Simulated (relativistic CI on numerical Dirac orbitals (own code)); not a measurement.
Level scheme of Cn LXVII

Computed by Dirac-Coulomb-Breit CI, orbitals from a KLI potential per configuration, model QED (radiative potential, 1s self-energy scaled to tabulated hydrogen-like ionisation energies up to Z = 110 and extrapolated), unscaled Slater integrals (own radial code, finite nucleus).

CI space (outside the closed core [Ar] 3d10): 4s2.4p6.4d10, 4s2.4p6.4d9.4f, 4s2.4p5.4d10.4f, 4s.4p6.4d10.4f, 4s2.4p6.4d9.5s, 4s2.4p6.4d9.5p, 4s2.4p6.4d9.5d, 4s2.4p5.4d10.5s, 4p6.4d10.4f2, 4p6.4d9.4f3, 4p5.4d10.4f3, 4p6.4d9.4f2.5s, 4p6.4d9.4f2.5p, 4p6.4d9.4f2.5d. Double excitations out of closed p, d and f shells are left out; levels of such configurations are missing from the list, as are those of other unlisted configurations, and high levels can miss mixing partners. These lack a partner that the ground configuration has and come out too high: 4s2.4p5.4d10.5s.

```tsv
No.	Configuration	Term	J	E (eV)	%	Landé g	Lifetime (s)
1	4s2.4p6.4d10	1S	0	0.00	100		
2	4s2.4p6.4d9.4f	3P°	0	376.19	100		
3	4s2.4p6.4d9.4f	3P°	1	383.28	66	1.146	9.89e-11
4	4s2.4p6.4d9.4f	3H°	5	388.58	53	1.015	
5	4s2.4p6.4d9.4f	3D°	2	390.73	53	1.046	2.30e-04
6	4s2.4p6.4d9.4f	3F°	3	395.63	55	1.036	1.32e-03
7	4s2.4p6.4d9.4f	3G°	4	396.54	50	1.016	7.59e-04
8	4s2.4p6.4d9.4f	3H°	6	432.18	100	1.155	1.94e-06
9	4s2.4p6.4d9.4f	1D°	2	434.41	51	1.121	7.39e-07
10	4s2.4p6.4d9.4f	3F°	4	441.72	66	1.149	1.62e-06
11	4s2.4p6.4d9.4f	3G°	5	444.81	82	1.153	1.40e-06
12	4s2.4p6.4d9.4f	3D°	3	446.03	48	1.131	1.10e-06
13	4s2.4p6.4d9.4f	3D°	1	465.93	49	0.887	4.70e-13
14	4s2.4p6.4d9.4f	3H°	4	536.19	83	0.824	3.75e-08
15	4s2.4p6.4d9.4f	3F°	2	540.54	52	0.854	3.67e-08
16	4s2.4p6.4d9.4f	3G°	3	549.81	69	0.824	3.51e-08
17	4s2.4p6.4d9.4f	3P°	2	580.37	48	1.268	3.81e-08
18	4s2.4p6.4d9.4f	3H°	5	586.09	46	1.030	3.43e-08
19	4s2.4p6.4d9.4f	1P°	1	590.58	77	0.934	7.02e-14
20	4s2.4p6.4d9.4f	3F°	3	591.63	41	1.129	3.48e-08
21	4s2.4p6.4d9.4f	3G°	4	593.56	47	1.063	3.50e-08
22	4s2.4p5.4d10.4f	3D	1	895.30	100	0.489	1.95e-13
23	4s2.4p5.4d10.4f	3G	4	903.44	54	1.024	1.92e-13
24	4s2.4p5.4d10.4f	3D	2	905.31	53	0.929	1.92e-13
25	4s2.4p5.4d10.4f	3F	3	909.45	51	0.987	1.90e-13
26	4s2.4p5.4d10.4f	3G	5	946.74	100	1.188	1.93e-13
27	4s2.4p5.4d10.4f	1F	3	952.86	44	1.129	1.93e-13
28	4s2.4p5.4d10.4f	3F	4	958.69	71	1.168	1.89e-13
29	4s2.4p5.4d10.4f	1D	2	959.97	62	0.994	2.01e-13
30	4s2.4p6.4d9.5s	3D	3	1234.42	100	1.322	2.99e-08
31	4s2.4p6.4d9.5s	1D	2	1236.87	59	1.056	1.00e-10
32	4s2.4p6.4d9.5p	3P°	2	1347.42	49	1.282	1.39e-11
33	4s2.4p6.4d9.5p	3F°	3	1348.98	45	1.098	1.31e-11
34	4s2.4p6.4d9.5s	3D	1	1384.96	100	0.485	3.94e-09
35	4s2.4p6.4d9.5s	3D	2	1386.40	59	1.085	1.09e-10
36	4s2.4p6.4d9.5p	3F°	2	1498.17	75	0.752	1.33e-11
37	4s2.4p6.4d9.5p	3D°	1	1502.22	50	0.825	4.32e-14
38	4s2.4p6.4d9.5p	1P°	1	1711.71	53	1.110	2.26e-14
39	4s2.4p6.4d9.5p	1D°	2	1711.81	43	1.222	2.81e-13
40	4s2.4p6.4d9.5p	3F°	4	1713.04	100	1.240	1.79e-13
41	4s2.4p6.4d9.5p	3D°	3	1718.45	71	1.229	1.77e-13
42	4s2.4p5.4d10.5s	3P°	2	1750.34	91	1.462	1.26e-13
43	4s2.4p5.4d10.5s	1P°	1	1754.86	60	1.141	3.07e-14
44	4s2.4p5.4d10.4f	3G	3	1769.09	73	0.813	1.59e-14
45	4s2.4p5.4d10.4f	3F	2	1781.24	44	0.877	1.60e-14
```

Energies count from the lowest computed level; ° marks odd parity; lifetimes are radiative, by E1, M1, E2, M2, E3 decay to levels of this space only; some are left blank where a channel outside the calculation adds to the decay or the decay crosses a small, uncertain gap.

The mean weight of the leading LS term, summed over parents, in these 45 levels is 65 %, and that of the leading jj configuration (from the same eigenvectors) 98 %, so jj coupling describes them better and the LS labels are nominal.

At this charge energies of transitions that change n are usually good to better than 1 %, and those within a shell (Δn = 0) to a few per cent.

LS names give the leading component of a level, which can be under half, so a name can repeat, a term be missing and a line seem to break the LS rules.

The run behind this took 1.5 s on one thread of Intel Xeon 6975P-C (Granite Rapids). The host was shared with other jobs.
